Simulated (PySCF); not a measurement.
Isomers of C6H15OPSi.

All values: PBE0/pcSseg-1 (PySCF) at GFN2-xTB geometries, gas phase, one conformer each.

(1) Rank by the lowest IAO charge on any atom, highest value first.
A. `[CH3:1][SiH:2]([CH3:3])[P:4]1[CH2:5][CH2:6][O:7][CH2:8][CH2:9]1` with C1–Si2–P4–C5 -169°, Si2–P4–C5–C6 157°, P4–C5–C6–O7 -66°, C5–C6–O7–C8 66°, C6–O7–C8–C9 -66°
B. `[CH3:1][O:2][CH:3]1[CH2:4][CH2:5][P:6]([SiH3:7])[CH2:8][CH2:9]1` with C1–O2–C3–C4 -78°, O2–C3–C4–C5 -59°, C3–C4–C5–P6 -67°, C4–C5–P6–Si7 162°, C5–P6–C8–C9 -61°
C. `[CH3:1]/[CH:2]=[CH:3]\[P@@:4](=[O:5])([CH2:6][CH3:7])[CH2:8][SiH3:9]` with C2–C3–P4–O5 -38°, C3–P4–C6–C7 -178°, C3–P4–C8–Si9 71°

(2) Rank by dipole moment, highest first.
A. `[CH3:1][Si:2]1([CH3:3])[CH2:4][CH2:5][PH:6](=[O:7])[CH2:8][CH2:9]1` with C1–Si2–C4–C5 169°, Si2–C4–C5–P6 -58°, C4–C5–P6–O7 -172°, C5–P6–C8–C9 -61°
B. `[CH3:1][SiH:2]([CH3:3])[P:4]1[CH2:5][CH2:6][O:7][CH2:8][CH2:9]1` with C1–Si2–P4–C5 -169°, Si2–P4–C5–C6 157°, P4–C5–C6–O7 -66°, C5–C6–O7–C8 66°, C6–O7–C8–C9 -66°
C. `[CH3:1][Si@H:2]1[CH2:3][CH2:4][P@@:5]([CH3:6])(=[O:7])[CH2:8][CH2:9]1` with C1–Si2–C3–C4 175°, Si2–C3–C4–P5 -62°, C3–C4–P5–C6 -179°, C4–P5–C8–C9 -70°
D. `[CH3:1][C@@H:2]1[CH2:3][CH2:4][CH2:5][P@H:6](=[O:7])[C@@H:8]1[SiH3:9]` with C1–C2–C3–C4 -64°, C2–C3–C4–C5 -68°, C3–C4–C5–P6 64°, C4–C5–P6–O7 74°
E. `[CH3:1][CH2:2][P:3]1(=[O:4])[CH2:5][CH2:6][SiH2:7][CH2:8][CH2:9]1` with C1–C2–P3–O4 180°, C2–P3–C5–C6 -176°, P3–C5–C6–Si7 -63°, C5–C6–Si7–C8 52°, C6–Si7–C8–C9 -52°
F. `[CH3:1][C@@H:2]1[CH2:3][CH2:4][P@H:5](=[O:6])[CH2:7][C@@H:8]1[SiH3:9]` with C1–C2–C3–C4 -63°, C2–C3–C4–P5 -57°, C3–C4–P5–O6 173°, C4–P5–C7–C8 -46°

(3) Rank by the highest Hirshfeld charge on any atom, highest value first.
A. `[CH3:1][SiH:2]([CH3:3])[P:4]1[CH2:5][CH2:6][O:7][CH2:8][CH2:9]1` with C1–Si2–P4–C5 -169°, Si2–P4–C5–C6 157°, P4–C5–C6–O7 -66°, C5–C6–O7–C8 66°, C6–O7–C8–C9 -66°
B. `[CH3:1][C@@H:2]1[CH2:3][CH2:4][CH2:5][P@H:6](=[O:7])[C@@H:8]1[SiH3:9]` with C1–C2–C3–C4 -64°, C2–C3–C4–C5 -68°, C3–C4–C5–P6 64°, C4–C5–P6–O7 74°
C. `[CH3:1][O:2][CH:3]1[CH2:4][CH2:5][P:6]([SiH3:7])[CH2:8][CH2:9]1` with C1–O2–C3–C4 -78°, O2–C3–C4–C5 -59°, C3–C4–C5–P6 -67°, C4–C5–P6–Si7 162°, C5–P6–C8–C9 -61°
D. `[CH2:1]=[CH:2][P@@:3](=[CH2:4])([CH2:5][SiH3:6])[CH2:7][O:8][CH3:9]` with C1–C2–P3–C4 -27°, C2–P3–C5–Si6 59°, C2–P3–C7–O8 -55°, P3–C7–O8–C9 -173°
E. `[CH3:1][Si@H:2]1[CH2:3][CH2:4][P@@:5]([CH3:6])(=[O:7])[CH2:8][CH2:9]1` with C1–Si2–C3–C4 175°, Si2–C3–C4–P5 -62°, C3–C4–P5–C6 -179°, C4–P5–C8–C9 -70°

Results:

(1) B (-0.430 e), A (-0.712 e), C (-0.931 e).

(2) A (4.73 D), F (4.36 D), D (3.87 D), E (3.62 D), C (3.29 D), B (1.16 D).

(3) E (+0.435 e), B (+0.403 e), D (+0.356 e), A (+0.320 e), C (+0.245 e).

All values together:

| SMILES | μ (D) | HOMO (eV) | LUMO (eV) | lowest IAO charge (e) | highest IAO charge (e) | lowest Hirshfeld charge (e) | highest Hirshfeld charge (e) |
| --- | --- | --- | --- | --- | --- | --- | --- |
| C[Si@H]1CC[P@@](C)(=O)CC1 | 3.29 | -7.33 | 0.88 | -0.939 (O) | +1.522 (P) | -0.405 (O) | +0.435 (P) |
| C[C@@H]1CCC[P@H](=O)[C@@H]1[SiH3] | 3.87 | -7.46 | 0.51 | -0.927 (O) | +1.400 (P) | -0.389 (O) | +0.403 (P) |
| C=C[P@@](=C)(C[SiH3])COC | 3.50 | -5.33 | -0.59 | -0.919 (C) | +1.189 (P) | -0.321 (C) | +0.356 (P) |
| C/C=C\[P@@](=O)(CC)C[SiH3] | 3.44 | -7.44 | -0.47 | -0.931 (O) | +1.511 (P) | -0.383 (O) | +0.429 (P) |
| CC(=O)CP(C)[SiH](C)C | 1.91 | -6.63 | -0.62 | -0.714 (C) | +0.726 (Si) | -0.219 (O/C) | +0.317 (Si) |
| C[Si]1(C)CC[PH](=O)CC1 | 4.73 | -7.30 | 0.71 | -0.933 (O) | +1.420 (P) | -0.420 (O) | +0.405 (Si/P) |
| CC[Si@H]1CC[P@H](=O)CC1 | 4.73 | -7.35 | 0.78 | -0.932 (O) | +1.421 (P) | -0.419 (O) | +0.406 (P) |
| COC1CCP([SiH3])CC1 | 2.24 | -6.49 | 0.52 | -0.430 (C) | +0.396 (Si) | -0.128 (O) | +0.245 (Si) |
| C[SiH](C)P1CCOCC1 | 1.16 | -6.57 | 0.57 | -0.712 (C) | +0.737 (Si) | -0.216 (C) | +0.320 (Si) |
| C[C@@H]1CC[P@H](=O)C[C@@H]1[SiH3] | 4.36 | -7.26 | 0.35 | -0.926 (O) | +1.422 (P) | -0.416 (O) | +0.406 (P) |
| CCP1(=O)CC[SiH2]CC1 | 3.62 | -7.36 | 0.84 | -0.943 (O) | +1.510 (P) | -0.403 (O) | +0.432 (P) |

Conformers: `[CH3:1][Si@H:2]1[CH2:3][CH2:4][P@@:5]([CH3:6])(=[O:7])[CH2:8][CH2:9]1` with C1–Si2–C3–C4 175°, Si2–C3–C4–P5 -62°, C3–C4–P5–C6 -179°, C4–P5–C8–C9 -70°; `[CH3:1][C@@H:2]1[CH2:3][CH2:4][CH2:5][P@H:6](=[O:7])[C@@H:8]1[SiH3:9]` with C1–C2–C3–C4 -64°, C2–C3–C4–C5 -68°, C3–C4–C5–P6 64°, C4–C5–P6–O7 74°; `[CH2:1]=[CH:2][P@@:3](=[CH2:4])([CH2:5][SiH3:6])[CH2:7][O:8][CH3:9]` with C1–C2–P3–C4 -27°, C2–P3–C5–Si6 59°, C2–P3–C7–O8 -55°, P3–C7–O8–C9 -173°; `[CH3:1]/[CH:2]=[CH:3]\[P@@:4](=[O:5])([CH2:6][CH3:7])[CH2:8][SiH3:9]` with C2–C3–P4–O5 -38°, C3–P4–C6–C7 -178°, C3–P4–C8–Si9 71°; `[CH3:1][C:2](=[O:3])[CH2:4][P:5]([CH3:6])[SiH:7]([CH3:8])[CH3:9]` with C1–C2–C4–P5 -75°, C2–C4–P5–C6 -166°, C4–P5–Si7–C8 89°; `[CH3:1][Si:2]1([CH3:3])[CH2:4][CH2:5][PH:6](=[O:7])[CH2:8][CH2:9]1` with C1–Si2–C4–C5 169°, Si2–C4–C5–P6 -58°, C4–C5–P6–O7 -172°, C5–P6–C8–C9 -61°; `[CH3:1][CH2:2][Si@H:3]1[CH2:4][CH2:5][P@H:6](=[O:7])[CH2:8][CH2:9]1` with C1–C2–Si3–C4 178°, C2–Si3–C4–C5 172°, Si3–C4–C5–P6 -58°, C4–C5–P6–O7 -171°, C5–P6–C8–C9 -61°; `[CH3:1][O:2][CH:3]1[CH2:4][CH2:5][P:6]([SiH3:7])[CH2:8][CH2:9]1` with C1–O2–C3–C4 -78°, O2–C3–C4–C5 -59°, C3–C4–C5–P6 -67°, C4–C5–P6–Si7 162°, C5–P6–C8–C9 -61°; `[CH3:1][SiH:2]([CH3:3])[P:4]1[CH2:5][CH2:6][O:7][CH2:8][CH2:9]1` with C1–Si2–P4–C5 -169°, Si2–P4–C5–C6 157°, P4–C5–C6–O7 -66°, C5–C6–O7–C8 66°, C6–O7–C8–C9 -66°; `[CH3:1][C@@H:2]1[CH2:3][CH2:4][P@H:5](=[O:6])[CH2:7][C@@H:8]1[SiH3:9]` with C1–C2–C3–C4 -63°, C2–C3–C4–P5 -57°, C3–C4–P5–O6 173°, C4–P5–C7–C8 -46°; `[CH3:1][CH2:2][P:3]1(=[O:4])[CH2:5][CH2:6][SiH2:7][CH2:8][CH2:9]1` with C1–C2–P3–O4 180°, C2–P3–C5–C6 -176°, P3–C5–C6–Si7 -63°, C5–C6–Si7–C8 52°, C6–Si7–C8–C9 -52°.

Cost: 11 timed runs behind this (PBE0/pcSseg-1 NMR shielding; inputs of 24 atoms) took 52 s to 3.6 min of wall time each (median 80 s), on one thread of various Arm Neoverse and Intel Xeon processors (where recorded). Some hosts were shared with other jobs.
